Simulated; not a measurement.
Consider the ligand exchange at a Ge–Br bond: `[CH3][Ge][Br]` + `O[SiH3]` → `[CH3][Ge][O][SiH3]` + HBr.

Calculated with an electronic-structure code (gas phase, PBE0-D4/def2-TZVP geometries, no zero-point term in ΔE). CBS: MP2 limit from def2 TZ/QZ plus the TZ coupled-cluster correction, frozen cores. Functionals use def2-TZVPP. For Br, Ge outer-core shells are correlated without core-valence functions, which leaves a few kJ/mol of doubt a bond. Scalar relativity is left out up to krypton. One conformer a species, not always the lowest.

`[CH3][Ge][Br]`:

```xyz
6

C    -0.226   -0.612   -0.013
Ge    0.157    0.897    1.218
Br    0.959    2.383   -0.427
H    -0.962   -0.297   -0.759
H    -0.610   -1.477    0.533
H     0.683   -0.894   -0.552
```

`O[SiH3]`:

Cartesian coordinates in Å:
```
O 1.024 0.764 0.095
Si -0.358 -0.133 0.103
H 1.689 0.556 -0.562
H -1.096 -0.017 -1.184
H -1.185 0.405 1.207
H -0.075 -1.576 0.340
```

`[CH3][Ge][O][SiH3]`:

Z-matrix (Å, degrees):
```
C
Ge 1 1.983
H 1 1.095 2 108.9
H 1 1.092 2 112.7 3 -121.5
H 1 1.095 2 109.1 3 116.7
O 2 1.799 1 94.6 3 -59.5
Si 6 1.639 2 134.2 1 179.9
H 7 1.486 6 109.5 2 119.6
H 7 1.486 6 109.5 2 -120.9
H 7 1.491 6 111.1 2 -0.7
```

HBr:

Cartesian coordinates in Å:
```
Br -0.450 -0.376 0.401
H 0.450 0.376 -0.401
```

```
       level  ΔE (kcal/mol)
  r2SCANh-D4           10.5
     ωB97X-V            8.8
      r2SCAN           10.3
HF/CBS(def2)           10.4
```

Task: What does CCSD(T)/CBS give? (Estimate.)

Result: Computed: +9.2 kcal/mol. The listed levels differ from it by 1.3, -0.4, 1.1, 1.2 kcal/mol.

Largest T1 diagnostic among the species: 0.013.

The D4 term adds −0.8 kcal/mol with B3LYP and −0.5 kcal/mol with PBE0; it sums over pairs of atoms, weighted by their polarisabilities, and B3LYP, whose exchange is more repulsive, gets the larger term. From r2SCAN to r2SCAN0 (25 % exact exchange), in def2-TZVPP and without D4, ΔE moves by +0.9 kcal/mol. In def2-TZVPP, CCSD(T) changes the Hartree–Fock value by −3.0 kcal/mol (the triples alone add −0.3 kcal/mol) and MP2 changes it by −2.5 kcal/mol.

B3LYP here is the variant with VWN-RPA as its local correlation; programs differ in this.

CCSD(T)/CBS has its own doubt, a few kJ/mol and more with outer-core shells, so smaller differences from it don't rank the levels.

Wall-clock times of runs on species here (2 to 10 atoms): PBE0-D4/def2-TZVPP single point (4 runs), 0.5 to 6.5 s each on 2 threads; r2SCANh-D4/def2-TZVPP single point (4 runs), 0.85 to 11 s each on 2 threads; wB97X-V/def2-TZVPP single point (4 runs), 1.1 to 16 s each on 2 threads; CCSD(T)/def2-TZVPP single point (4 runs), 0.89 to 6.5 s each on 2 threads, plus one NVIDIA H100 GPU for 2 of the runs; PBE0-D4/def2-TZVP relaxation (4 runs), 2.5 to 70 s each on 2 threads; PBE0-D4/def2-TZVP vibrational analysis (4 runs), 3.5 s to 7.9 min each on 2 threads. The processor was AMD EPYC 7R13 (where recorded). Some hosts and some GPUs were shared, so the times are rough. The program was a development build.
